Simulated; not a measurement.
The numbers below are computed, except where a source is named.
All-electron atom: neutral roentgenium in [Rn] 5f14 6d10 7s1 (a chosen configuration; the ground configuration is not known). Code: a radial shooting solver on a logarithmic mesh with Libxc functionals. Model: Dirac Kohn-Sham, PBEsol, spin-unpolarised, spherical densities, finite nucleus; Fermi nuclear charge, rms radius 6.05 fm (estimated from 0.836 A^(1/3) + 0.57 fm).

Spin-orbit splittings of the eigenvalues, e(l+1/2) - e(l-1/2), with zeta = 2 splitting/(2l+1) and mean radii in bohr:

| shell | occ. | splitting (eV) | zeta (eV) | <r> j=l-1/2 | <r> j=l+1/2 |
|---|---|---|---|---|---|
| 2p | 6 | 10290 | 6862 | 0.03187 | 0.04508 |
| 3p | 6 | 2482 | 1655 | 0.1004 | 0.1239 |
| 3d | 10 | 429.4 | 171.8 | 0.1056 | 0.1121 |
| 4p | 6 | 704.2 | 469.5 | 0.2285 | 0.2716 |
| 4d | 10 | 114.9 | 45.97 | 0.2631 | 0.2746 |
| 4f | 14 | 33.67 | 9.619 | 0.2540 | 0.2594 |
| 5p | 6 | 200.1 | 133.4 | 0.4698 | 0.5552 |
| 5d | 10 | 28.48 | 11.39 | 0.5888 | 0.6147 |
| 5f | 14 | 5.827 | 1.665 | 0.7234 | 0.7413 |
| 6p | 6 | 40.01 | 26.68 | 1.022 | 1.266 |
| 6d | 10 | 2.733 | 1.093 | 1.760 | 1.941 |

Run time: the calculation behind this needed 0.22 s of wall time on one thread (processor not recorded).
